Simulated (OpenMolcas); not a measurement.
An OpenMolcas run meant for Th3+ (ANO-RCC-VDZ, DKH3; inactive shells 1s 2s 2p 3s 3p 3d 4s 4p 4d 4f 5s 5p 5d 6s 6p; intended active space 1 electron in 7 orbitals (5f)). One step of its input:

```
&RASSCF
FileOrb=start.orb
Symmetry=2
Spin=3
nActEl=1 0 0
Inactive=21 22
Ras2=0 7
CIRoot=7 7 1
SDav=7
CIMx=300
Iter=69 100
PrWF=0.3
OrbListing=Nothing
MaxOrb=0
Atom
>>> COPY $Project.JobIph JOB001
```

Lines from the output:

```
--- SEWARD ---
Basis set label: TH.ANO-RCC...8S7P5D3F.

      Electronic valence basis set:
      ------------------
      Associated Effective Charge  90.000000 au
      Associated Actual Charge     90.000000 au
      Nuclear Model: Point charge

      Shell  nPrim  nBasis  Cartesian Spherical Contaminant
         s      27       8        X
         p      24       7        X
         d      18       5                 X
         f      14       3                 X
Relativistic=R03O02
                  Relativistic Douglas-Kroll-Hess integrals:
                    - DKH order of Hamiltonian: 3
                    - DKH order of Properties : 2
--- RASSCF ---

 Nr of active orbitals     NAC=   7
 Spin degeneracy         ISPIN=   3
 There can be no such wave function.
 ************************************************
--- Stop Module: rasscf at  /rc=_RC_INPUT_ERROR_ ---
.####################.
.# User input error #.
.####################.
```

**Question.** What is wrong with the input?

**Answer.** The spin multiplicity does not fit the number of active electrons: an even count needs an odd multiplicity and the reverse.

The OpenMolcas run behind this lasted 0.32 s of wall time on one thread (processor not recorded). Launch command: `OMP_NUM_THREADS=1 MOLCAS_MEM=2252 MOLCAS_PROJECT=a pymolcas a.inp > a.log`.
